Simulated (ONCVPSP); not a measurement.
# What one change does to a pseudopotential (thorium (Th), ONCV)

```json
{"Element": "thorium (Th)", "Generator": "ONCVPSP 4.0.1", "Type": "optimised norm-conserving Vanderbilt (ONCV)", "Functional": "PBE", "Relativity": "scalar-relativistic", "Frozen core": "[Xe] 4f14 5d10", "Valence charge": "12", "Reference configuration": "6s2 6p6 6d2 7s1 (charge +1)", "Partial waves": "6s+7s: rc 2.70 bohr, ncon 4, nbas 7, qcut 4.4 1/bohr, 2 projectors; 6p: rc 2.10 bohr, ncon 3, nbas 8, qcut 4.4 1/bohr, 2 projectors, debl 1.8 Ha; 6d: rc 2.60 bohr, ncon 4, nbas 9, qcut 3.3 1/bohr, 2 projectors, debl 3.7 Ha; f scattering state at 0.2 Ha: rc 2.90 bohr, ncon 4, nbas 8, qcut 4.3 1/bohr, 3 projectors, debl 2.5 Ha", "Local potential": "polynomial inside 2.05 bohr (lpopt 5, dvloc0 -1 Ha)", "Core correction": "Teter function, fcfact 4.75, rcfact 1.4"}
```

In the f channel the program set the typed energies aside and used -0.360, 2.140, 4.640 Ha.

Change: local potential polynomial inside 2.05 bohr (lpopt 5, dvloc0 1.5 Ha).

Cutoffs: the cutoffs (Ha) at which the residual kinetic energy of the hardest occupied pseudo-wave falls to 1 and 0.1 mHa per electron; they do not see the model core or the augmentation charge, which bear on the density cutoff. Errors are all-electron minus pseudo energies relative to the spin-unpolarised reference configuration.

Predict the effect on cutoff, ghosts and configuration errors.

The potential gets neither clearly harder nor softer (8.8 Ha and 36 Ha → 8.8 Ha and 36 Ha); the errors of the 4 common tests hardly move; the range in which the s phases agree widens (upper end 1.2 → 2.4); neither file shows a bound ghost.

```csv
quantity,base,changed
"cutoff, loose",8.8 Ha,8.8 Ha
"cutoff, tight",36 Ha,36 Ha
bound ghosts,none,none
GHOST(+) flags under 300 eV,p at 114.6 eV,s at 79.9 eV
"error for 6s2 6p6 6d2 7s2, meV [ΔE -6.89 eV]",-0.4,-0.5
"error for 6s2 6p6 6d2 7s0, meV [ΔE 12.18 eV]",-9.2,-9.3
"error for 6s2 6p6 6d1 7s0, meV [ΔE 31.00 eV]",-10.0,-10
"error for 6s2 6p6 6d3 7s0, meV [ΔE 0.91 eV]",-16,-16
s: phases at 2.73 bohr within 0.05 rad from the reference energy up to (Ha; the scan ends near 5),1.2,2.4
p: phases at 2.13 bohr within 0.05 rad from the reference energy up to (Ha; the scan ends near 5),2.4,2.5
d: phases at 2.64 bohr within 0.05 rad from the reference energy up to (Ha; the scan ends near 5),2.1,2.2
f: phases at 2.94 bohr within 0.05 rad from the reference energy up to (Ha; the scan ends near 5),0.2,0.2
"rms error of d²Exc/dni dnj with the model core, mHa",1.32,1.31
```

Base: The cutoffs count occupied waves only; projector 3 of the f channel, the hardest unoccupied one, needs 45 Ha at the loose tolerance. Changed file: The cutoffs count occupied waves only; projector 3 of the f channel, the hardest unoccupied one, needs 45 Ha at the loose tolerance.

Run times: of two timed runs behind this, the shorter needed 4.9 s of wall time and the longer 5 s, on one thread (processor not recorded).
